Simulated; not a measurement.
Basis sets compared for C9H16B⁻, a doped cluster cut from the lattice of diamond (B on a surface site). Total charge -1; singlet. Geometry PBE-D4/def2-SVP. The program on 2 threads of AMD EPYC 7R13 on a shared host and a share (18 GiB) of an NVIDIA H100 80GB HBM3; times are rough, and most runs start from earlier orbitals.

```xyz
26

C    -1.7009    0.4618   -0.1281
C    -0.1197   -0.7524   -1.6882
C     0.4854    1.5219   -0.7556
C     0.0972    0.7460    1.5990
C     1.7904   -0.4508    0.1467
C    -0.5317   -1.5768    0.8130
C    -0.6656    0.6258   -1.2619
C    -1.0598   -0.1626    1.1302
B     0.6050   -1.4768   -0.3872
C     1.1611    0.9144    0.4928
H    -2.5394   -0.1827   -0.4787
H    -2.1452    1.4551    0.1261
H    -0.9621   -1.3671   -2.0918
H     0.5932   -0.6129   -2.5383
H     0.0952    2.5414   -0.5171
H     1.2414    1.6504   -1.5638
H    -0.3029    1.7463    1.8955
H     0.5701    0.3090    2.5083
H     2.5873   -0.2983   -0.6226
H     2.3104   -0.8504    1.0523
H    -1.3920   -2.2278    0.5191
H    -0.1126   -2.0255    1.7475
H    -1.1670    1.1568   -2.1115
H    -1.8345   -0.1785    1.9394
H     1.0702   -2.6119   -0.6848
H     1.9266    1.6455    0.8599
```

Single mean-field runs in def2-TZVP are fitted with def2-universal-jkfit.

```json
{"level": "HF/STO-3G", "functions": "66", "energy (Eh)": "-370.3663", "HOMO (eV)": "-2.72", "LUMO (eV)": "20.13", "wall time": "2.1 s"}
{"level": "HF/6-31G", "functions": "122", "energy (Eh)": "-374.6632", "HOMO (eV)": "-4.76", "LUMO (eV)": "9.44", "wall time": "4.3 s"}
{"level": "PBE-D4/def2-SVP", "functions": "220", "energy (Eh)": "-376.7250", "HOMO (eV)": "-0.60", "LUMO (eV)": "4.25", "wall time": "5.5 s"}
{"level": "PBE0-D4/def2-SVP", "functions": "220", "energy (Eh)": "-376.8021", "HOMO (eV)": "-1.88", "LUMO (eV)": "5.08", "wall time": "6 s"}
```

Task: Estimate the rows for HF/def2-TZVP, PBE-D4/def2-TZVP (with forces), PBE0-D4/def2-TZVP (with forces).

Result: 
```tsv
level	functions	energy (Eh)	HOMO (eV)	LUMO (eV)	wall time
HF/def2-TZVP	406	-374.9423	-5.04	6.75	2.2 s
PBE-D4/def2-TZVP (with forces)	406	-377.1193	-0.83	3.56	6 s
PBE0-D4/def2-TZVP (with forces)	406	-377.1868	-2.03	4.31	5.5 s
```
